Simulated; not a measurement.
A set of 12 reactions (redistribution), with CCSD(T)/CBS values in kJ/mol:

```json
{"reaction": "`[F][Zr]([F])([Cl])[Cl]` + `BC([SiH3])Br` → `[F][Zr]([Cl])([Cl])[Br]` + `BC(F)[SiH3]`", "ΔE": "71.3"}
{"reaction": "`BOBF` + `[SiH3][GeH2][Cl]` → `[BH2][GeH2][Cl]` + `FBO[SiH3]`", "ΔE": "55.8"}
{"reaction": "`COBF` + `[CH3][GeH2][SH]` → `BOC` + `F[CH2][GeH2][SH]`", "ΔE": "263.9"}
{"reaction": "`BOBF` + `N[SiH](Cl)BO` → `OBOBF` + `B[SiH](N)Cl`", "ΔE": "9.9"}
{"reaction": "`[F][Ge]([Cl])([Cl])[Cl]` + `[NH2][Ge][Br]` → `[Cl][Ge]([Cl])([Cl])[Br]` + `[NH2][Ge][F]`", "ΔE": "2.7"}
{"reaction": "`[SiH3][CH2][GeH2][Cl]` + `[OH][Al]1[CH2][NH]1` → `[OH][GeH2][CH2][SiH3]` + `[Cl][Al]1[CH2][NH]1`", "ΔE": "20.9"}
{"reaction": "`C#CBBC` + `C[N](C)[ZnH]` → `C#C[BH][ZnH]` + `CBN(C)C`", "ΔE": "-131.7"}
{"reaction": "`[O]=[Mo]([F])([F])([Cl])[Cl]` + `[OH][GeH2][SiH](O)Cl` → `[O]=[Mo]([F])([Cl])([Cl])[Cl]` + `[OH][GeH2][SiH](O)F`", "ΔE": "-30.8"}
{"reaction": "`OB1SC1F` + `O[SiH](Cl)[GeH3]` → `FC1BS1` + `[OH][GeH2][SiH](O)Cl`", "ΔE": "81.7"}
{"reaction": "`NB(N)S` + `C[O][Al]([F])[Br]` → `COB(N)S` + `[NH2][Al]([F])[Br]`", "ΔE": "6.8"}
{"reaction": "`[CH3][Al]([Cl])[Br]` + `[SH][Al]([Cl])[Br]` → `[Cl][Al]([Br])[Br]` + `[CH3][Al]([SH])[Cl]`", "ΔE": "5.4"}
{"reaction": "`[SiH3]N([SiH3])[Si]Br` + `NBCN` → `N[Si]N([SiH3])[SiH3]` + `NBCBr`", "ΔE": "-10.0"}
```

Gas-phase electronic energies from the program, PBE0-D4/def2-TZVP geometries. CBS: MP2 limit from def2 TZ/QZ plus the TZ coupled-cluster correction, frozen cores. Functionals use def2-TZVPP. Elements past krypton have def2 core potentials. For Br, Ge, Mo, Zr outer-core shells are correlated without core-valence functions, which leaves a few kJ/mol of doubt a bond. Scalar relativity is left out up to krypton. One conformer a species, not always the lowest. Close contacts that the SMILES don't draw, and that count in the energies: Cl···B 2.18 Å in `B[SiH](N)Cl`.

(1) Give the mean, mean absolute and largest difference (level minus CCSD(T)/CBS, kJ/mol) for: PBE-D4, r2SCAN-D4, PBE0-D4, ωB97X-V, ωB97M-V, PBE, r2SCAN, SCS-MP2/def2-TZVPP, CCSD/def2-TZVPP, HF/def2-QZVPP, SCS-MP2/def2-QZVPP, HF/CBS(def2), MP2/CBS(def2), CCSD/CBS(def2). (Estimate.)

The largest T1 diagnostic in the set is 0.024, for `[O]=[Mo]([F])([Cl])([Cl])[Cl]` (customary mark 0.02).

CCSD(T)/CBS is a level of theory with its own doubt, and the functionals carry their triple-zeta basis error, so these figures describe this set and don't rank the functionals.

Answers

(1) Computed: 
```
             level  mean  mean absolute  largest
            PBE-D4   0.1            7.5    -21.2
         r2SCAN-D4   0.5            5.5    -17.0
           PBE0-D4   1.0            5.7    -13.3
           ωB97X-V   1.4            3.1     19.0
           ωB97M-V   0.7            3.9     15.2
               PBE   0.5            7.9    -20.8
            r2SCAN   0.6            5.6    -17.1
SCS-MP2/def2-TZVPP  -0.2            2.7     -6.6
   CCSD/def2-TZVPP   0.8            2.0      5.6
     HF/def2-QZVPP   4.2            7.5     32.3
SCS-MP2/def2-QZVPP   0.1            3.4     -8.8
      HF/CBS(def2)   4.2            7.5     32.4
     MP2/CBS(def2)   0.0            3.7    -12.9
    CCSD/CBS(def2)   1.1            1.5      5.5
```

Wall-clock times of runs on species here (4 to 15 atoms): PBE-D4/def2-TZVPP single point (46 runs), 0.9 to 8 s each on 2 to 4 threads, plus one NVIDIA H100 GPU for one of the runs; r2SCAN-D4/def2-TZVPP single point (46 runs), 1.8 to 11 s each on 2 to 4 threads, plus one NVIDIA H100 GPU for one of the runs; B97M-V/def2-TZVPP single point (40 runs), 2.8 to 20 s each on 2 to 4 threads, plus one NVIDIA H100 GPU for one of the runs; CCSD(T)/def2-QZVPP single point (3 runs), 8.5 s to 2.4 min each on one NVIDIA H100 GPU, with 2 to 3 threads; PBE0-D4/def2-TZVP relaxation (46 runs), 6 s to 2 min each on 2 to 4 threads, plus one NVIDIA H100 GPU for 2 of the runs; PBE0-D4/def2-TZVP vibrational analysis (40 runs), 24 s to 7.4 min each on 2 to 4 threads, plus one NVIDIA H100 GPU for 2 of the runs. They ran on various AMD EPYC, Arm Neoverse and Intel Xeon processors (where recorded). Some hosts and some GPUs were shared, and the program was a development build.
